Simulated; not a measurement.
Input (CCSD(T)/aug-cc-pV(D+d)Z):
A basis named .json is the Basis Set Exchange file of that set.

Input:
```yaml
crystal:
  periodic: [false, false, false]
  atoms:
    - {symbol: Al, position_ang: [-0.00000000, -0.00000000, -1.32719352]}
    - {symbol: Cl, position_ang: [0.00000000, 0.00000000, 1.01491269]}
basis:
  gaussian:
    orbitals: aug-cc-pV_D+d_Z.json
total_charge: -1
magnetization: {spin_polarized: true, initial_magnetization: 1}
correlation: {method: ccsd_t, electrons: outside_noble_gas}
output: {forces: true}
```

Output:

```
Functional definition: HF
integrals: 0.06 GiB planned
642 factors; integrals over basis functions are off by at most 8.5e-4 eV
mean field: 0.18 GiB planned
mean field evaluation 1: about -19087.2886 eV, gradient 9.3e0 eV
mean field evaluation 2: about -19087.3267 eV, gradient 9.3e0 eV
mean field evaluation 4: about -19088.2486 eV, gradient 1.2e0 eV
mean field evaluation 8: about -19088.4338 eV, gradient 3.0e-1 eV
mean field evaluation 16: about -19088.4471 eV, gradient 2.5e-6 eV
mean field evaluation 32: about -19088.4471 eV, gradient 4.5e-3 eV
mean field evaluation 64: about -19088.4471 eV, gradient 6.7e-6 eV
mean field evaluation 96: about -19088.2743 eV, gradient 1.3e0 eV
mean field evaluation 128: about -19088.4404 eV, gradient 5.0e-1 eV
mean field evaluation 160: about -19083.7041 eV, gradient 8.2e0 eV
mean field evaluation 192: about -19087.5433 eV, gradient 7.8e-1 eV
mean field evaluation 224: about -19086.8926 eV, gradient 1.3e0 eV
mean field evaluation 256: about -19085.6663 eV, gradient 1.2e-4 eV
mean field evaluation 288: about -19085.3282 eV, gradient 6.2e-4 eV
mean field evaluation 320: about -19085.2718 eV, gradient 1.5e-1 eV
mean field evaluation 352: about -19085.6538 eV, gradient 6.3e-1 eV
mean field evaluation 384: about -19088.4338 eV, gradient 3.0e-1 eV
mean field evaluation 416: about -19086.6503 eV, gradient 4.5e0 eV
mean field evaluation 448: about -19087.0953 eV, gradient 1.7e-1 eV
mean field evaluation 480: about -19085.6662 eV, gradient 1.8e-2 eV
mean field evaluation 512: about -19085.2928 eV, gradient 1.0e0 eV
mean field evaluation 544: about -19085.3282 eV, gradient 7.8e-4 eV
mean field evaluation 576: about -19085.9818 eV, gradient 2.9e0 eV
mean field evaluation 608: about -19084.3055 eV, gradient 1.6e-2 eV
mean field evaluation 640: about -19084.3055 eV, gradient 1.5e-4 eV
mean field evaluation 672: about -19084.4322 eV, gradient 7.8e-1 eV
mean field evaluation 704: about -19088.4471 eV, gradient 5.5e-4 eV
mean field evaluation 736: about -19082.6894 eV, gradient 4.8e0 eV
mean field evaluation 768: about -19084.8393 eV, gradient 1.1e0 eV
mean field -19088.44707338 eV, -701.4874913326 hartree, gradient 2.5e-6 eV, S^2 0.774457; 20 other end points of the search recorded, 0 dependent functions left out
determinant -19088.44707338 eV, -701.4874913326 hartree, with singles and doubles -19094.68805908 eV, -701.7168433269 hartree
determinant -19087.62026654 eV, -701.4571067416 hartree, with singles and doubles -19093.80080162 eV, -701.6842372166 hartree
determinant -19087.09138580 eV, -701.4376707328 hartree, with singles and doubles -19093.34929010 eV, -701.6676444744 hartree
determinant -19086.90867507 eV, -701.4309562376 hartree, with singles and doubles -19093.13833819 eV, -701.6598921345 hartree
determinant -19085.66631093 eV, -701.3853001976 hartree, with singles and doubles -19091.82683032 eV, -701.6116951091 hartree
determinant -19085.32817330 eV, -701.3728738687 hartree, with singles and doubles -19091.07798403 eV, -701.5841755156 hartree
determinant -19085.27139867 eV, -701.3707874396 hartree, with singles and doubles -19090.74568395 eV, -701.5719637130 hartree
10 core orbitals not correlated
reference -19088.44707338 eV, -701.4874913326 hartree; 6, 5 occupied and 48, 49 virtual orbitals, 642 factors
densities: 0.25 GiB planned
second order -5.52288063 eV of doubles, -0.00000000 eV of singles
coupled cluster: 0.19 GiB planned
cycle   1  -6.22952781 eV  change   -6.4e-2 eV  update   1.8e-2
cycle   2  -6.23735723 eV  change   -7.8e-3 eV  update   5.5e-3
cycle   3  -6.23901356 eV  change   -1.7e-3 eV  update   2.6e-3
cycle   4  -6.23963581 eV  change   -6.2e-4 eV  update   7.6e-4
cycle   5  -6.23982088 eV  change   -1.9e-4 eV  update   3.1e-4
cycle   6  -6.23993138 eV  change   -1.1e-4 eV  update   1.6e-4
cycle   7  -6.23996134 eV  change   -3.0e-5 eV  update   7.3e-5
cycle   8  -6.23996077 eV  change    5.6e-7 eV  update   3.8e-5
cycle   9  -6.23995567 eV  change    5.1e-6 eV  update   1.7e-5
cycle  10  -6.23995302 eV  change    2.7e-6 eV  update   5.8e-6
cycle  11  -6.23995227 eV  change    7.5e-7 eV  update   2.2e-6
cycle  12  -6.23995197 eV  change    3.0e-7 eV  update   9.0e-7
cycle  13  -6.23995196 eV  change    7.1e-9 eV  update   3.5e-7
cycle  14  -6.23995192 eV  change    3.9e-8 eV  update   1.4e-7
perturbative correction -0.20345150 eV, -0.0074767045 hartree
the calculation of the forces begins
Total energy: -19094.89047680 eV, -701.7242820407 hartree
Atom 0 at    -0.000000    -0.000000    -1.327194 Å, force     0.000000    -0.000000    -0.004556 eV/Å
Atom 1 at     0.000000     0.000000     1.014913 Å, force    -0.000000    -0.000000     0.004556 eV/Å
Dipole moment:    -0.000000    -0.000000     0.677506 e Å
```
